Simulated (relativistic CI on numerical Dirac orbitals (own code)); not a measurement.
**Slater and spin-orbit integrals, Mc CXII**

Computed by Dirac-Coulomb-Breit CI, orbitals from a KLI potential per configuration, model QED, unscaled Slater integrals (own radial code, finite nucleus).

Slater integrals F^k, G^k are unscaled and averaged over j, outside the closed core 1s2; ζ comes from projecting the Hamiltonian with its Breit term on Σ l·s of the shell.

- 2s.2p: G^1(2s,2p) = 2.7727e+06, ζ(2p) = 7.2625e+07 cm⁻¹; <r>(2s) = 0.03701, <r^2>(2s) = 0.001695, <r>(2p) = 0.03685, <r^2>(2p) = 0.001727 (bohr units).
- 2p2: F^2(2p,2p) = 2.3703e+06, ζ(2p) = 7.266e+07 cm⁻¹; <r>(2p) = 0.03687, <r^2>(2p) = 0.001728 (bohr units).
- 2p.3s: ζ(2p) = 7.3187e+07, G^1(2p,3s) = 311160 cm⁻¹; <r>(2p) = 0.03679, <r^2>(2p) = 0.001722, <r>(3s) = 0.09189, <r^2>(3s) = 0.009825 (bohr units).

Averages of the first 10 configurations, taken without configuration mixing, which lowers the lowest level and can move excited configurations by several eV; other configurations of the list can lie among them:

| Configuration | Parity | States | Average energy above the lowest level (eV) |
| --- | --- | --- | --- |
| 2s2 | even | 1 | 22.5 |
| 2s.2p | odd | 12 | 9263.6 |
| 2p2 | even | 15 | 18628.6 |
| 2p.3s | odd | 12 | 43677.0 |
| 2s.3s | even | 4 | 34343.2 |
| 2p.3p | even | 36 | 46423.1 |
| 2s.3p | odd | 12 | 37106.3 |
| 2s.3d | even | 20 | 38966.9 |
| 2s.4s | even | 4 | 45646.0 |
| 2s.4p | odd | 12 | 46777.7 |

Time and hardware: the calculation behind this took 1.4 s (wall time) on one thread (processor not recorded).
